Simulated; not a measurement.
A made-up structure of CH₄BClSi, closed shell:

```xyz
8
angstrom
B -0.5188 1.5147 -0.3178
C 0.2792 0.7903 0.5334
Si 0.2629 -0.9879 0.1114
Cl -0.9894 -1.2050 -1.5304
H -1.2088 2.1050 -1.0618
H 0.8732 1.1435 1.3682
H -0.1079 2.5085 0.0898
H -0.2892 -1.8471 1.1876
```

It is relaxed with PBE-D4/def2-SVP and then PBE0-D4/def2-TZVP. Atoms count as bonded within 1.22 times the sum of their covalent radii (H–H: 0.88 Å). The end point is not checked to be a true minimum.

**Question.** Does its bonding change? (A judgement: the text doesn't fix the answer.)

**Answer.** Computed: No: no bond forms or breaks.

Where it ends: The first stage lowers the energy by 3.01 eV in 10 steps. It ends as CH₄BClSi ([BH2][CH][SiH][Cl]):
| atom | x (Å) | y (Å) | z (Å) |
| --- | --- | --- | --- |
| B1 | -0.3496 | 1.9152 | -0.2266 |
| C2 | 0.1533 | 0.7693 | 0.6124 |
| Si3 | -0.1677 | -0.8514 | 0.1734 |
| Cl4 | -1.2171 | -1.4114 | -1.4567 |
| H5 | -0.9868 | 1.7089 | -1.2219 |
| H6 | 0.7343 | 0.9102 | 1.5217 |
| H7 | -0.1230 | 3.0507 | 0.0842 |
| H8 | 0.2578 | -2.0695 | 0.8938 |

Labels in which every atom is bracketed show which atoms are joined, not bond orders.

For scale, one of the runs: PBE0-D4/def2-TZVP relaxation, 160 basis functions, launched by `dft run in.yaml --threads 2 --pin off --events-out ev --progress --plain --max-ram 4352MiB`. Hardware: 2 CPU threads of an Arm Neoverse V1, shared host. Wall time about 26 s.
